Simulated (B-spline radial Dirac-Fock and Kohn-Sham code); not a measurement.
Dipole and non-dipole photoemission parameters of Bk⁵⁺ 3d3/2

System: the Bk⁵⁺ ion, configuration [Rn] 5f6; threshold 4432.3 eV (orbital energy of the model). Calculated with a radial B-spline solver, using Dirac-Hartree-Slater photoionisation with a Latter tail; cross sections with all multipoles, angular parameters from the dipole term and its interference with E2.

Input file task.json (cfg lists n, l and occupation; rrms is the nuclear radius in fm):

```json
{"items": [{
  "Z": 97,
  "q": 5,
  "cfg": [[1, 0, 2], [2, 0, 2], [2, 1, 6], [3, 0, 2], [3, 1, 6], [3, 2, 10], [4, 0, 2], [4, 1, 6], [4, 2, 10], [4, 3, 14], [5, 0, 2], [5, 1, 6], [5, 2, 10], [5, 3, 6], [6, 0, 2], [6, 1, 6]],
  "A": 247,
  "rrms": 5.8153,
  "do": "xps",
  "hv": [71.7, 107.0, 162.0, 194.0, 249.0, 278.0, 349.0, 377.0, 404.0, 485.0, 800, 979.0, 1486.9, 1610.0, 2000, 2320.0, 2390.0, 3210.0, 3830.0, 4000, 4500.0, 6000, 7090.0, 8210.0, 8440.0, 9251.7, 9780.0, 10100.0, 12000, 15000]
}]}
```

Command: `python xray2_run.py task.json out`

For linearly polarised light dσ/dΩ = σ/(4π) [1 + β P₂(cos θ) + (δ + γ cos²θ) sin θ cos φ], with θ from the polarisation vector and φ the angle between the beam and the projection of the electron momentum on the plane normal to the polarisation.

```tsv
hν (eV)	σ (kb)	β	γ	δ
4500	140	0.353	-0.099	-0.002
6000	64.7	0.966	-0.295	0.034
7090	?	?	?	?
8210	26.1	1.239	0.200	0.110
8440	24.0	1.253	0.254	0.115
9251.7	18.2	1.290	0.440	0.129
9780	15.4	1.307	0.556	0.136
10100	13.9	1.315	0.625	0.141
12000	8.12	1.341	1.004	0.163
15000	3.96	1.339	1.505	0.193
```

Problem. Give the values at 7090 eV.

Solution. σ = 40.2 kb, β = 1.144, γ = -0.065, δ = 0.081.
